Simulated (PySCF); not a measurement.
Spectra and structures to be paired. Theory: TDDFT CAM-B3LYP/def2-SVPD, vertical, gas phase, core orbitals frozen in the response (PySCF). Geometries: PBE0-D3(BJ)/def2-SVP; one conformer of each isolated species. Triplets are in the Tamm–Dancoff approximation. Relativistic effects are left out although some hold elements past zinc.

A. `C#CCN`
B. `N#CSc1ccco1`
C. `CC[CH2][GaH2-][AsH3+]`
D. `[GeH3][O][GeH3]`
E. `[Na][K]`

Lowest singlet levels (six at most, fewer where fewer were computed) with oscillator strengths:

1. 6.38 eV (f 0.000); 6.51 eV (f 0.041); 6.77 eV (f 0.000); 6.83 eV (f 0.007); 7.45 eV (f 0.034); 7.58 eV (f 0.033); T1 5.29 eV
2. 6.52 eV (f 0.003); 7.02 eV (f 0.008); 7.54 eV (f 0.101); 7.88 eV (f 0.000); 7.98 eV (f 0.096 summed over 2 states); 8.14 eV (f 0.031); T1 6.11 eV
3. 1.76 eV (f 0.618); 2.25 eV (f 1.068 summed over 2 states); 2.61 eV (f 0.055); 2.80 eV (f 0.129 summed over 2 states); 3.00 eV (f 0.004); 3.47 eV (f 0.011); T1 0.79 eV
4. 6.01 eV (f 0.005); 6.52 eV (f 0.004); 6.61 eV (f 0.035); 6.77 eV (f 0.001); 6.89 eV (f 0.042); 7.13 eV (f 0.126); T1 5.77 eV
5. 5.51 eV (f 0.006); 5.78 eV (f 0.186); 6.08 eV (f 0.106); 6.25 eV (f 0.009); 6.83 eV (f 0.012); 6.88 eV (f 0.004); T1 3.84 eV

Task: Match each spectrum to its molecule.

Result: 1 = A, 2 = D, 3 = E, 4 = C, 5 = B.
- A: S1 at 6.38 eV, HOMO-1→LUMO+1 (43%), HOMO-1→LUMO (25%), HOMO-1→LUMO+4 (10%); Löwdin shares by element: HOMO nitrogen 56%, carbon 33%; LUMO carbon 57%, nitrogen 11% (atoms not listed hold the other 32%); HOMO -8.77 and LUMO 1.20 eV; point group Cs, 2 of its 6 listed states under f = 0.0005.
- B: S1 at 5.51 eV, HOMO-1→LUMO+1 (66%), HOMO→LUMO+1 (20%); Löwdin shares by element: HOMO carbon 75% or more (atoms not listed hold the other 25%); LUMO carbon 50% or more, sulfur 14% (atoms not listed hold the other 36%); HOMO -8.80 and LUMO -0.03 eV.
- C: S1 at 6.01 eV, HOMO→LUMO (72%), HOMO→LUMO+1 (14%); Löwdin shares by element: HOMO carbon 46% or more, gallium 23%, hydrogen 7% or more (atoms not listed hold the other 25%); LUMO arsenic 30%, hydrogen 27% or more, gallium 18% (atoms not listed hold the other 25%); HOMO -8.37 and LUMO 0.43 eV.
- D: S1 at 6.52 eV, HOMO→LUMO (95%); Löwdin shares by element: HOMO oxygen 49%, germanium 23%, hydrogen 9% or more (atoms not listed hold the other 19%); LUMO germanium 47%, oxygen 15%, hydrogen 7% or more (atoms not listed hold the other 31%); HOMO -9.53 and LUMO 0.53 eV.
- E: S1 at 1.76 eV, HOMO→LUMO (100%); Löwdin shares by element: HOMO sodium 52%, potassium 48%; LUMO potassium 67%, sodium 33%; HOMO -3.90 and LUMO -0.79 eV; point group C∞v.
A and D have S1 within 0.15 eV of each other; their strongest listed levels stand at 6.51 eV (f 0.041) and 7.54 eV (f 0.101).

Run times: 5 timed runs behind this (TDDFT CAM-B3LYP/def2-SVPD; inputs of 2 to 17 atoms) took 2.3 s to 2.9 min of wall time each (median 82 s), on one thread of Arm Neoverse N1 or Arm Neoverse V1 (where recorded). Some hosts were shared with other jobs, which can slow a run.
